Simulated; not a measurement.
`C=C[Si](N)([SiH3])[SiH3]` + NH₃ → `N[Si](N)([SiH3])[SiH3]` + ethylene  (ligand exchange at the Si–C bond)

Isolated molecules relaxed with PBE0-D4/def2-TZVP; ΔE leaves out vibrations. CCSD(T)/CBS adds triple-zeta CCSD(T) − MP2 to the extrapolated MP2 energy (def2 sets, frozen cores). This one scheme is used for every species. Functionals use def2-TZVPP. B3LYP here is the variant with VWN-RPA as its local correlation; programs differ in this. One conformer a species, not always the lowest.

```tsv
level	ΔE (kJ/mol)
B3LYP-D4	-44.9
B3LYP	-51.2
```

Q: What does CCSD(T)/CBS give? (An estimate is asked.)

A: The calculation gave: -44.8 kJ/mol. The listed levels differ from it by -0.1, -6.4 kJ/mol.

Largest T1 diagnostic among the species: 0.013.

The D4 term adds +6.3 kJ/mol with B3LYP and +3.9 kJ/mol with PBE0; it sums over pairs of atoms, weighted by their polarisabilities, and B3LYP, whose exchange is more repulsive, gets the larger term. In def2-TZVPP, CCSD(T) changes the Hartree–Fock value by +14.3 kJ/mol (the triples alone add +2.7 kJ/mol) and MP2 changes it by +16.8 kJ/mol.

CCSD(T)/CBS has its own doubt, a few kJ/mol and more with outer-core shells, so smaller differences from it don't rank the levels.

Wall times of runs on species here: PBE0-D4/def2-TZVP relaxation (4 runs), 2.4 to 54 s each. They ran on 2 to 3 threads of AMD EPYC 7R13 (where recorded), plus one NVIDIA H100 GPU for 2 of the runs. Some shared hosts and GPUs; development build.
